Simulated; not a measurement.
`[SiH3][SiH]1[CH2][SbH]1` + `B[SiH2]CS` → `B[SiH2]CS[SiH3]` + `[CH2]1[SiH2][SbH]1`  (cleavage of the Si–Si bond)

Calculated with an electronic-structure code (gas phase, PBE0-D4/def2-TZVP geometries, no zero-point term in ΔE). CCSD(T)/CBS adds triple-zeta CCSD(T) − MP2 to the extrapolated MP2 energy (def2 sets, frozen cores). DFT in def2-TZVPP. def2 core potentials past Kr. For Sb outer-core shells are correlated without core-valence functions, which leaves a few kJ/mol of doubt a bond. One conformer a species, not always the lowest.

`[SiH3][SiH]1[CH2][SbH]1`:

Cartesian coordinates in Å:
```
Si -0.466 1.131 1.452
Si -0.619 0.176 -0.656
C 0.095 -1.514 -0.900
Sb 1.508 -0.148 -1.974
H 0.790 0.637 2.074
H -1.618 0.758 2.320
H -0.416 2.613 1.345
H -1.838 0.458 -1.456
H 0.560 -2.037 -0.071
H -0.403 -2.184 -1.594
H 2.407 0.111 -0.540
```

`B[SiH2]CS`:

```xyz
11

B     0.908   -1.803    0.948
Si   -0.306   -0.213    0.764
C    -0.067    0.728   -0.854
S    -1.197    2.134   -0.939
H     1.703   -2.123    0.113
H     0.848   -2.477    1.934
H    -1.722   -0.674    0.857
H    -0.065    0.714    1.909
H     0.970    1.068   -0.907
H    -0.247    0.041   -1.684
H    -0.825    2.606   -2.142
```

`B[SiH2]CS[SiH3]`:

Z-matrix (Å, degrees):
```
Si
C 1 1.887
B 1 2.011 2 114.7
H 1 1.490 2 108.3 3 -123.7
H 1 1.493 2 108.9 3 119.5
S 2 1.828 1 112.9 3 -179.9
H 2 1.093 1 111.9 3 -55.1
H 2 1.093 1 109.7 3 62.8
H 3 1.197 1 119.5 2 -172.7
H 3 1.197 1 123.4 2 8.7
Si 6 2.125 2 100.8 1 85.0
H 11 1.488 6 110.0 2 54.9
H 11 1.483 6 105.4 2 174.1
H 11 1.486 6 113.1 2 -65.9
```

`[CH2]1[SiH2][SbH]1`:

```xyz
8

C     0.508   -0.797   -0.247
Si    0.096    0.653    0.812
Sb   -1.705   -0.489   -0.520
H     0.703   -1.751    0.235
H     1.070   -0.668   -1.166
H     0.598    1.979    0.390
H     0.147    0.441    2.277
H    -1.418    0.632   -1.782
```

```json
{"species": "`[SiH3][SiH]1[CH2][SbH]1`", "revPBE energy (Eh)": "-861.48217"}
{"species": "`B[SiH2]CS`", "revPBE energy (Eh)": "-754.69485"}
{"species": "`B[SiH2]CS[SiH3]`", "revPBE energy (Eh)": "-1045.35348"}
{"species": "`[CH2]1[SiH2][SbH]1`", "revPBE energy (Eh)": "-570.83388"}
```

Q: Work out ΔE.

A: ΔE = (-1045.35348) + (-570.83388) − (-861.48217) − (-754.69485) = -0.01034 Eh = -27.1 kJ/mol. CCSD(T)/CBS gives -37.8 kJ/mol.

Largest T1 diagnostic among the species: 0.014.

From BLYP to BHLYP (50 % exact exchange), in def2-TZVPP and without D4, ΔE moves by −6.2 kJ/mol. Leaving LDA and LC-ωPBE aside and taking each functional with its dispersion term where it has one, the values, not all of them listed here, spread over 12.5 kJ/mol, from ωB97M-V to PBE-D4.

Wall-clock times of runs on species here (8 to 14 atoms): PBE-D4/def2-TZVPP single point (4 runs), 2.6 to 5 s each; LC-wPBE/def2-TZVPP single point (4 runs), 2.6 to 4.8 s each; B97M-V/def2-TZVPP single point (4 runs), 7 to 18 s each; wB97M-V/def2-TZVPP single point (4 runs), 9.5 to 22 s each; PBE0-D4/def2-TZVP vibrational analysis (4 runs), 2 to 3.8 min each; CCSD(T)/def2-TZVPP single point (4 runs), 40 s to 13 min each. They ran on 2 to 4 threads of various Arm Neoverse and Intel Xeon processors (where recorded). Some hosts were shared with other jobs. The program was a development build.
